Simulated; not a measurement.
Reaction (hydrogenolysis of a C–S bond): `C=[C]([AlH2])SC` + H₂ → `C=[CH][AlH2]` + CH₃SH

Computed with an electronic-structure code on PBE0-D4/def2-TZVP structures; ΔE is electronic, products minus reactants. CCSD(T)/CBS adds triple-zeta CCSD(T) − MP2 to the extrapolated MP2 energy (def2 sets, frozen cores). This one scheme is used for every species. DFT in def2-TZVPP. HSE06 is defined as in plane-wave codes. Each species was taken in one conformer, which may not be the lowest.

CCSD(T)/CBS gives -41.9 kJ/mol.

Another level gave -58.0 kJ/mol. Which?
A. CAM-B3LYP/def2-TZVPP
B. B97M-V/def2-TZVPP
C. BHLYP-D4/def2-TZVPP
D. HSE06-D4/def2-TZVPP

A. CAM-B3LYP -58.0, BHLYP-D4 -49.7, B97M-V -42.6, HSE06-D4 -37.1 kJ/mol.

What do rigid-rotor, harmonic-oscillator terms from PBE0-D4/def2-TZVP frequencies (298.15 K, 1 bar) make of the CCSD(T)/CBS value? (An estimate is asked.)

The calculation gave: ΔZPE = +17.6 kJ/mol, ΔH = -29.0 kJ/mol, ΔS = 40 J/(mol·K), ΔG = -41.0 kJ/mol. Modes under 50 cm⁻¹ make the entropy rough.

Largest T1 diagnostic among the species: 0.012.

At CCSD(T), def2-SVP lies −13.6 kJ/mol from the extrapolated value and def2-TZVPP −4.0 kJ/mol. In def2-TZVPP, CCSD(T) changes the Hartree–Fock value by +38.3 kJ/mol (the triples alone add +9.7 kJ/mol) and MP2 changes it by +49.8 kJ/mol.

CCSD(T)/CBS has its own doubt, a few kJ/mol and more with outer-core shells, so smaller differences from it don't rank the levels.

Wall-clock times of runs on species here (2 to 12 atoms): CCSD(T)/def2-SVP single point (4 runs), 0.1 to 6 s each; PBE0-D4/def2-TZVPP single point (4 runs), 0.05 to 3.9 s each; PBE0-D4/def2-TZVP relaxation (4 runs), 0.15 to 60 s each; PBE0-D4/def2-TZVP vibrational analysis (4 runs), 0.15 s to 3.4 min each. They ran on 2 to 4 threads of Arm Neoverse V1 or Intel Xeon 6975P-C (where recorded). Some hosts were shared, and the program was a development build.
